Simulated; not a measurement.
Question: These are the eigenvalues of the occupied orbitals of an atom or ion with whole-number occupations (Ry). Method: scalar-relativistic Kohn-Sham, PBE, spin-polarised, spherical densities, finite nucleus; Fermi nuclear charge, rms radius of each element as measured or else 0.836 A^(1/3) + 0.57 fm; computed with a radial shooting solver on a logarithmic mesh with Libxc functionals.

| orbital | eigenvalue |
|---|---|
| 1s | -11602.94 |
| 2s | -2715.610 |
| 2p | -2278.436 |
| 3s | -1063.188 |
| 3p | -939.2723 |

Which element is it, and in what charge state? The configuration may be excited. Open shells, if any, are filled with parallel spins first.

Answer: Z = 102, nobelium, charge +84: No84+ in [Ar]. The list shows which subshells hold electrons but not how many an open one holds; the 1s level, -5801.5 hartree, gives Z - s = 107.7 by -(Z - s)^2/2, which with screening and relativity narrows Z to a few neighbours, and the depths of the outer levels then fix element, charge and occupations together.

Cost: the run behind this took 0.12 s (wall time) on one thread (processor not recorded).
